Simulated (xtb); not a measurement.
The xtb input:
```
$ xtb mol.xyz --gfn 0 --chrg 1 --etemp 5000 --json

# file mol.xyz
17

C      2.68581111     0.47233117    -0.23426577
O      1.70989725     0.21900805     0.81386579
C      0.34471567     0.03250646     0.32907195
C      0.01222459    -1.19816702    -0.20327298
C     -1.28799653    -1.38978475    -0.64407141
C     -2.21537241    -0.36423910    -0.54765958
C     -1.85671093     0.86026071    -0.00676033
C     -0.56031393     1.07014763     0.43843242
H      3.66463036     0.55667222     0.23538758
H      2.67916004    -0.38406176    -0.90637054
H      2.44929023     1.37869168    -0.79224115
H      1.70573102     0.97635760     1.43676038
H      0.74141377    -1.99032729    -0.25934878
H     -1.57168239    -2.34338551    -1.05898733
H     -3.22491764    -0.52078929    -0.89251364
H     -2.58071358     1.65504338     0.07210182
H     -0.27623520     2.02140386     0.86543975
```

### Question
What does this run give for the partial charges in atom order, total energy (a free energy at this electronic temperature)?

### Answer

```yaml
partial_charges_in_atom_order: C1 -0.28, O2 -0.26, C3 0.17, C4 -0.10, C5 -0.05, C6 -0.05, C7 -0.04, C8 -0.12, H9 0.22, H10 0.20, H11 0.19, H12 0.24, H13 0.18, H14 0.18, H15 0.18, H16 0.18, H17 0.17
total energy (a free energy at this electronic temperature): -21.320859 Ha
```
